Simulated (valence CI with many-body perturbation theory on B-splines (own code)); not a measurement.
Pa85+: calculated level list

Computed by valence CI with perturbative core correlation (CI+MBPT): four valence electrons over a frozen Dirac-Fock core [He], radial functions for each j: 11 s, 11 p, 10 d, 8 f, 5 g, 2 h, with the one-electron correlation potential Σ1, the two-electron term Σ2, the three-electron term Σ3, Breit, model QED; selected CI, second order for the rest, scaled by the run's own slope (own B-spline code, finite nucleus).

No measured spectrum was set against this ion. As an estimate, large intervals hold to a few tenths of a per cent, small ones and those within an open d or f shell to about a per cent. Among the levels kept, up to 960 cm⁻¹ of a level comes from second order outside the variational space, and about a tenth of that is noise between levels of different J, which matters for small intervals.

Levels 136 to 160 of 160, with energies above the lowest level, (2s^2 2p1/2^2) J=0. "Leading %" is the weight of the configuration and term that name the level; weights of strongly mixed levels are sums over their largest components and can fall short. In the jj column 3d3/2^4 stands for four electrons in 3d with j = 3/2. Lifetimes count E1, E2, E3, M1 and M2 decay at the calculated energies, and are blank where another channel may lead or the interval is too uncertain; long ones can be off by a factor of two.

```
No.  Configuration  Term  J  E (eV)  Leading %  Lifetime      g                  Leading jj
136          2p³3d   ³D°  2   23591         33    373 as  1.197  2p1/2^2 2p3/2 3d5/2 (99 %)
137        2s2p²4p   ³P°  0   23603         54   3.50 fs           2s 2p1/2^2 4p1/2 (100 %)
138        2s2p²4p   ³P°  1   23603         33   1.07 fs  1.300     2s 2p1/2^2 4p1/2 (98 %)
139          2p³3d   ³D°  3   23610         48    170 as  1.199  2p1/2^2 2p3/2 3d5/2 (99 %)
140          2p³3d   ¹P°  1   23630         30    251 as  1.091  2p1/2^2 2p3/2 3d5/2 (98 %)
141        2s²2p4p    ³P  1   23674         49   7.39 fs  1.510     2s^2 2p1/2 4p3/2 (99 %)
142        2s²2p4p    ³D  2   23674         50   7.38 fs  1.136    2s^2 2p1/2 4p3/2 (100 %)
143        2s²2p4d   ³F°  2   23706         75   1.85 fs  0.735    2s^2 2p1/2 4d3/2 (100 %)
144        2s²2p4d   ³D°  1   23718         50    453 as  0.838    2s^2 2p1/2 4d3/2 (100 %)
145        2s²2p4d   ³P°  2   23828         48    628 as  1.288    2s^2 2p1/2 4d5/2 (100 %)
146        2s²2p4d   ³F°  3   23829         45    616 as  1.087    2s^2 2p1/2 4d5/2 (100 %)
147        2s²2p4f    ³G  3   23847         73   1.21 fs  0.800    2s^2 2p1/2 4f5/2 (100 %)
148        2s²2p4f    ³F  2   23848         44   1.18 fs  0.887    2s^2 2p1/2 4f5/2 (100 %)
149        2s²2p4f    ³G  4   23901         42   1.25 fs  1.062    2s^2 2p1/2 4f7/2 (100 %)
150        2s²2p4f    ³D  3   23901         54   1.24 fs  1.199    2s^2 2p1/2 4f7/2 (100 %)
151        2s2p²4p   ³P°  2   24075         38   7.38 fs  1.480    2s 2p1/2^2 4p3/2 (100 %)
152        2s2p²4p   ³D°  1   24078         29   1.37 fs  1.159    2s 2p1/2^2 4p3/2 (100 %)
153        2s2p²4d    ³D  1   24108         49   1.89 fs  0.492    2s 2p1/2^2 4d3/2 (100 %)
154        2s2p²4d    ³D  2   24110         30   1.81 fs  1.085    2s 2p1/2^2 4d3/2 (100 %)
155        2s2p²4d    ³D  3   24227         40    616 as  1.316    2s 2p1/2^2 4d5/2 (100 %)
156        2s2p²4d    ³D  2   24234         26    615 as  1.053    2s 2p1/2^2 4d5/2 (100 %)
157        2s2p²4f   ³F°  3   24244         29   1.22 fs  1.031    2s 2p1/2^2 4f5/2 (100 %)
158        2s2p²4f   ³F°  2   24245         47   1.24 fs  0.658    2s 2p1/2^2 4f5/2 (100 %)
159        2s2p²4f   ³F°  4   24298         41   1.26 fs  1.234    2s 2p1/2^2 4f7/2 (100 %)
160        2s2p²4f   ³F°  3   24300         27   1.27 fs  1.026    2s 2p1/2^2 4f7/2 (100 %)
```

Run time: the run behind this took 95 s of wall time on one thread of Arm Neoverse V1. The host was shared with other jobs.
